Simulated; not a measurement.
The numbers below are computed, except where a source is named.
Ac5+, configuration [Hg] 6p4.

Level of theory: Dirac Kohn-Sham, LDA (Slater exchange, Perdew-Wang correlation), spin-unpolarised, spherical densities, finite nucleus; open shells are shared between the two j in proportion to 2j + 1; Fermi nuclear charge, rms radius 5.6697 fm (a radial shooting solver on a logarithmic mesh with Libxc functionals).

Energy parts (eV):
total: -700832.61
kinetic: 842752.26
electron-nucleus: -1791062.23
Hartree: 259328.02
exchange-correlation: -11850.66

Orbitals (lengths in bohr, moments of r in powers of bohr):
[
 {"orbital": "1s1/2", "occ.": "2", "eigenvalue (eV)": "-106727.7", "<1/r>": "115.5", "<r>": "0.01434", "<r^2>": "0.0002878"},
 {"orbital": "2s1/2", "occ.": "2", "eigenvalue (eV)": "-19726.29", "<1/r>": "29.01", "<r>": "0.05949", "<r^2>": "0.004262"},
 {"orbital": "2p1/2", "occ.": "2", "eigenvalue (eV)": "-19023.93", "<1/r>": "28.99", "<r>": "0.04834", "<r^2>": "0.002953"},
 {"orbital": "2p3/2", "occ.": "4", "eigenvalue (eV)": "-15777.80", "<1/r>": "21.93", "<r>": "0.05816", "<r^2>": "0.004122"},
 {"orbital": "3s1/2", "occ.": "2", "eigenvalue (eV)": "-4955.276", "<1/r>": "10.59", "<r>": "0.1548", "<r^2>": "0.02756"},
 {"orbital": "3p1/2", "occ.": "2", "eigenvalue (eV)": "-4631.853", "<1/r>": "10.51", "<r>": "0.1456", "<r^2>": "0.02481"},
 {"orbital": "3p3/2", "occ.": "4", "eigenvalue (eV)": "-3890.792", "<1/r>": "8.645", "<r>": "0.1633", "<r^2>": "0.03099"},
 {"orbital": "3d3/2", "occ.": "4", "eigenvalue (eV)": "-3364.193", "<1/r>": "8.551", "<r>": "0.1411", "<r^2>": "0.02336"},
 {"orbital": "3d5/2", "occ.": "6", "eigenvalue (eV)": "-3211.146", "<1/r>": "8.162", "<r>": "0.1464", "<r^2>": "0.02501"},
 {"orbital": "4s1/2", "occ.": "2", "eigenvalue (eV)": "-1267.292", "<1/r>": "4.534", "<r>": "0.3378", "<r^2>": "0.1290"},
 {"orbital": "4p1/2", "occ.": "2", "eigenvalue (eV)": "-1122.452", "<1/r>": "4.428", "<r>": "0.3366", "<r^2>": "0.1291"},
 {"orbital": "4p3/2", "occ.": "4", "eigenvalue (eV)": "-932.3295", "<1/r>": "3.782", "<r>": "0.3727", "<r^2>": "0.1578"},
 {"orbital": "4d3/2", "occ.": "4", "eigenvalue (eV)": "-697.5746", "<1/r>": "3.600", "<r>": "0.3711", "<r^2>": "0.1588"},
 {"orbital": "4d5/2", "occ.": "6", "eigenvalue (eV)": "-662.3061", "<1/r>": "3.463", "<r>": "0.3821", "<r^2>": "0.1681"},
 {"orbital": "4f5/2", "occ.": "6", "eigenvalue (eV)": "-354.3374", "<1/r>": "3.181", "<r>": "0.3760", "<r^2>": "0.1665"},
 {"orbital": "4f7/2", "occ.": "8", "eigenvalue (eV)": "-345.4504", "<1/r>": "3.130", "<r>": "0.3816", "<r^2>": "0.1713"},
 {"orbital": "5s1/2", "occ.": "2", "eigenvalue (eV)": "-310.6060", "<1/r>": "1.986", "<r>": "0.7141", "<r^2>": "0.5704"},
 {"orbital": "5p1/2", "occ.": "2", "eigenvalue (eV)": "-255.7693", "<1/r>": "1.875", "<r>": "0.7465", "<r^2>": "0.6260"},
 {"orbital": "5p3/2", "occ.": "4", "eigenvalue (eV)": "-212.6863", "<1/r>": "1.638", "<r>": "0.8266", "<r^2>": "0.7671"},
 {"orbital": "5d3/2", "occ.": "4", "eigenvalue (eV)": "-132.2574", "<1/r>": "1.411", "<r>": "0.9397", "<r^2>": "1.003"},
 {"orbital": "5d5/2", "occ.": "6", "eigenvalue (eV)": "-125.9761", "<1/r>": "1.361", "<r>": "0.9684", "<r^2>": "1.065"},
 {"orbital": "6s1/2", "occ.": "2", "eigenvalue (eV)": "-86.8066", "<1/r>": "0.8573", "<r>": "1.547", "<r^2>": "2.662"},
 {"orbital": "6p1/2", "occ.": "1.33333", "eigenvalue (eV)": "-70.4756", "<1/r>": "0.7731", "<r>": "1.699", "<r^2>": "3.217"},
 {"orbital": "6p3/2", "occ.": "2.66667", "eigenvalue (eV)": "-62.3241", "<1/r>": "0.6903", "<r>": "1.872", "<r^2>": "3.899"}
]

The highest occupied level is 6p3/2 at -62.324 eV. Summed over all electrons, <r^2> = 41.54 bohr^2, which gives a Langevin (diamagnetic) susceptibility term of -32.9 x 10^-6 cm^3/mol. The density falls to 0.001 e/bohr^3 at r = 3.38 bohr. For comparison, the ionisation energy in NIST's Atomic Spectra Database is 67 eV (theoretical). In exact Kohn-Sham theory the highest level is minus the ionisation energy, but local and semilocal functionals leave it too shallow, through self-interaction and a potential that decays too fast; potentials with the right tail come closer. The electron density at the nucleus is 4.825e+06 e/bohr^3.

Beside tabulated values, note that spin-unpolarised runs miss the spin-polarisation part of the exchange energy of open shells.

The calculation behind this took 0.21 s of wall time on one thread (processor not recorded).
